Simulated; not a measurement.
## Telling isomers of C2H6ClSi apart by their spectra

These gas-phase data were calculated for one isomer of C2H6ClSi at r2SCAN-D4/def2-SVP (harmonic, unscaled wavenumbers; equilibrium rotational constants with average atomic masses):

```
rotational constants            : 5.525, 3.237, 2.245 GHz
all wavenumbers above 1500 cm⁻¹ : 3154, 3153, 3128, 3127, 3025, 3024
```

Candidates:

(1) `[CH2][Si@@H](C)Cl`, a doublet
(2) `CC[SiH]Cl`, a doublet
(3) `C[Si](C)Cl`, a doublet

Task: Which candidate do the data belong to?

Result: Candidate (3). No mode falls between 2000 and 2380 cm⁻¹, where the Si–H stretch of (1), (2) would stand.

The same quantities for all candidates:

```tsv
	rotational constants (GHz)	wavenumbers above 1500 cm⁻¹	E above the lowest, r2SCAN-D4/def2-SVP (kcal/mol)
(1)	5.566, 3.24, 2.317	3237, 3151, 3142, 3130, 3036, 2233	11.6
(2)	7.345, 2.58, 2.042	3133, 3126, 3072, 3033, 3012, 2174	12.4
(3)	5.525, 3.237, 2.245	3154, 3153, 3128, 3127, 3025, 3024	0.0
```

Harmonic stretches to hydrogen usually lie a few per cent above observed fundamentals. Each candidate is one conformer. Open shells are spin-unrestricted. Programs: an electronic-structure code.

Cost: 6 timed runs behind this (inputs of 10 atoms) took 60 s to 6.3 min of wall time each (median 3.9 min), on 2 threads of Intel Xeon at 2.5 GHz (Skylake/Cascade Lake). Launch command: `dft run input.yaml --threads 2 --pin off --max-ram 4350MiB --events-out events.jsonl --progress --plain --runs-dir runs`. The hosts were shared, and the program was a development build.
